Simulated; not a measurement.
Cost and result up the ladder for mer-Cr(acnac)3 (C15H24CrN3O3) (46 atoms). Charge 0, multiplicity 4. Geometry: PBE-D4/def2-SVP.

```xyz
46

Cr   -0.0096   -0.0112   -0.0239
O     1.8065   -0.0305   -0.7839
C     2.4020    0.8778   -1.4748
C     3.8476    0.5763   -1.8026
C     1.8160    2.0744   -1.9269
C     0.4597    2.4401   -1.7017
C    -0.0684    3.7095   -2.3366
N    -0.3634    1.7029   -0.9741
H     4.3101    1.3412   -2.4536
H     4.4308    0.5002   -0.8612
H     3.9157   -0.4160   -2.2939
H     2.4355    2.7561   -2.5243
H     0.7217    4.2682   -2.8719
H    -0.5104    4.3771   -1.5672
H    -0.8747    3.4704   -3.0624
H    -1.3270    2.0535   -0.9161
O     0.3638   -1.6741    0.9705
C     0.8219   -1.8341    2.1602
C     1.0028   -3.2766    2.5806
C     1.1534   -0.7993    3.0517
C     1.0372    0.5843    2.7483
C     1.4206    1.5927    3.8121
N     0.6077    1.0295    1.5796
H     1.3643   -3.3799    3.6205
H     0.0398   -3.8166    2.4712
H     1.7222   -3.7718    1.8956
H     1.5296   -1.0752    4.0455
H     1.7954    1.1072    4.7320
H     0.5447    2.2189    4.0836
H     2.2082    2.2772    3.4333
H     0.5789    2.0529    1.5055
O    -1.8638    0.0298    0.6212
C    -2.8866   -0.6288    0.1883
C    -4.1410   -0.4503    1.0149
C    -2.9057   -1.4571   -0.9432
C    -1.7861   -1.6800   -1.7968
C    -1.9549   -2.5968   -2.9904
N    -0.6106   -1.1240   -1.5800
H    -5.0242   -0.9423    0.5667
H    -3.9749   -0.8643    2.0317
H    -4.3485    0.6316    1.1463
H    -3.8495   -1.9567   -1.1985
H    -3.0050   -2.9148   -3.1282
H    -1.3326   -3.5078   -2.8639
H    -1.6151   -2.0944   -3.9199
H     0.1159   -1.3693   -2.2632
```

The program on 4 threads of AMD EPYC 7R13 on a shared host and a share (37 GiB) of an NVIDIA H100 80GB HBM3. Times are rough, and most runs start from the orbitals of an earlier one. r2SCAN0-D4/def2-TZVP serves as the yardstick here, not as an exact answer. Differences are given only for rows in sets of like size (and for xTB, whose basis is part of the method), since another set adds its own error. Binding counts from free atoms at the same level (Cr septet, O triplet, C triplet, N quartet, H doublet; other spins of the atoms weren't run), without zero-point energy or a counterpoise term.

The 6-31G sets use Cartesian d functions. LC-ωPBE has ω = 0.4 bohr⁻¹. B3LYP takes the VWN-RPA correlation. Correlated methods freeze 26 core orbitals; core or outer-core shells of Cr are correlated, in sets that lack core-valence functions. The rows differ in basis, and correlated rows in double-zeta sets carry the largest basis error. Single mean-field runs in def2-SVP, def2-TZVP are fitted with def2-universal-jkfit.

Correlated methods converge slowly with the basis, most of all in double-zeta sets.

| level | functions | wall time |
| --- | --- | --- |
| HF/6-31G | 266 | 4.3 s |
| B3LYP-D4/6-31G | 266 | 6.5 s |
| PBE-D4/def2-SVP | 445 | 7 s |
| PBE-D4/def2-TZVP | 840 | 8 s |
| MP2/def2-SVP | 445 | 8.5 s |
| PBE0-D4/def2-SVP | 445 | 9.5 s |
| r2SCAN-D4/def2-TZVP | 840 | 10 s |
| PBE0-D4/def2-TZVP (with forces) | 840 | 13 s |
| r2SCAN0-D4/def2-TZVP | 840 | 15 s |
| LC-ωPBE/def2-TZVP (with forces) | 840 | 15 s |

Q: Estimate what each level gives for the binding energy per atom (eV).

A: 
| level | binding energy per atom (eV) | difference from r2SCAN0-D4/def2-TZVP (eV) |
| --- | --- | --- |
| HF/6-31G | 3.04 | – |
| B3LYP-D4/6-31G | 4.47 | – |
| PBE-D4/def2-SVP | 4.75 | – |
| PBE-D4/def2-TZVP | 4.68 | 0.23 |
| MP2/def2-SVP | 4.39 | – |
| PBE0-D4/def2-SVP | 4.62 | – |
| r2SCAN-D4/def2-TZVP | 4.54 | 0.10 |
| PBE0-D4/def2-TZVP (with forces) | 4.55 | 0.11 |
| r2SCAN0-D4/def2-TZVP | 4.45 | 0.00 |
| LC-ωPBE/def2-TZVP (with forces) | 4.50 | 0.05 |
